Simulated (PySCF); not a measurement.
hydrogen sulfide (H2S), singlet, geometry from GFN2-xTB; PySCF with B3LYP/def2-SVPD, ddCOSMO(acetonitrile).

Here is a job for PySCF.
```python
from pyscf import gto, scf, dft, solvent

mol = gto.M(
    atom='''
S    -0.00035523   -0.00209154    0.10204772
H    -0.03705710    0.97315096   -0.79691824
H     0.04274080   -0.93968637   -0.83584535
''',
    basis='def2-svpd',
    verbose=3,
)

mf = dft.RKS(mol)
mf.xc = 'b3lyp'
mf = mf.ddCOSMO()
mf.with_solvent.eps = 35.688
mf.kernel()
mf.analyze()
```

By default `analyze()` takes populations in meta-Löwdin orthogonalised orbitals, though it heads the charges "Mulliken"; the plain Mulliken charges are S −0.304 and H +0.152.

The job wrote (shortened):

```
converged SCF energy = -399.294132069355
**** MO energy ****
MO #1   energy= -88.8616616874889  occ= 2
MO #2   energy= -7.95371514998004  occ= 2
MO #3   energy= -5.92260934154201  occ= 2
MO #4   energy= -5.91956747690335  occ= 2
MO #5   energy= -5.91342845405093  occ= 2
MO #6   energy= -0.748992770127473 occ= 2
MO #7   energy= -0.448995040071938 occ= 2
MO #8   energy= -0.372428162044852 occ= 2
MO #9   energy= -0.270096827635706 occ= 2
MO #10  energy= 0.000868862402823467 occ= 0
MO #11  energy= 0.0201596672517499 occ= 0
MO #12  energy= 0.0553290666926074 occ= 0
MO #13  energy= 0.0594743757916114 occ= 0
MO #14  energy= 0.0654810292102477 occ= 0
MO #15  energy= 0.098115549785593  occ= 0
MO #16  energy= 0.133931888195136  occ= 0
MO #17  energy= 0.146872606596596  occ= 0
 ** Mulliken atomic charges  **
charge of    0S =     -0.20657
charge of    1H =      0.10330
charge of    2H =      0.10328
Dipole moment(X, Y, Z, Debye):  0.00445,  0.02732, -1.31992
```
